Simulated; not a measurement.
The numbers below are computed, except where a source is named.
Neutral nobelium inside a hard spherical wall (all orbitals vanish at R), configuration held at [Rn] 5f14 7s2 and not refilled when levels cross. Code: a radial shooting solver on a logarithmic mesh with Libxc functionals. Model: scalar-relativistic Kohn-Sham, LDA (Slater exchange, Perdew-Wang correlation), spin-polarised, spherical densities, finite nucleus; Fermi nuclear charge, rms radius 5.9 fm (estimated from 0.836 A^(1/3) + 0.57 fm). Eigenvalues in eV for spin up, with the zero of energy where the potential of the charges vanishes at infinity; a dash marks a level that is unbound or too diffuse for the functional's potential to be trusted. A positive occupied level is held by the wall or, in an anion where self-interaction has pushed it up, behind a barrier. The pressure on the wall is -dE/dV.

R (bohr)  E (hartree)  kinetic (hartree)    e(6s)    e(6p)   e(5f)   e(7s)  e(7p, empty)  e(6d, empty)  pressure (GPa)
free      -36524.2630          45117.354  -63.965  -25.899  -5.993  -4.331        -0.849        -0.426               0
15        -36524.2630          45117.354  -63.964  -25.898  -5.992  -4.331        -0.826        -0.416        < 0.0001
12        -36524.2628          45117.356  -63.950  -25.885  -5.979  -4.320        -0.731        -0.376         0.00244
10        -36524.2618          45117.367  -63.879  -25.814  -5.908  -4.260        -0.476        -0.257          0.0294
8         -36524.2534          45117.436  -63.542  -25.483  -5.576  -3.942         0.400         0.185           0.357
7         -36524.2365          45117.548  -63.100  -25.053  -5.140  -3.456         1.505         0.739            1.28
6         -36524.1897          45117.809  -62.281  -24.265  -4.329  -2.370         3.736         1.798            4.90
5         -36524.0518          45118.478  -60.737  -22.816  -2.780   0.234         8.628         3.926            21.7
3.5       -36522.8931          45123.745  -53.875  -16.391   4.483  16.224        34.526        14.179             383
3         -36521.2512          45130.999  -47.478   -9.865  11.646  34.101        60.201        24.337            1330
1.5       -36440.9543          45422.315   101.86   181.41  148.42  491.36        601.25        279.72          258000

Run times: 11 timed runs behind this took 0.38 to 0.52 s of wall time each (median 0.47 s), on one thread (processor not recorded).
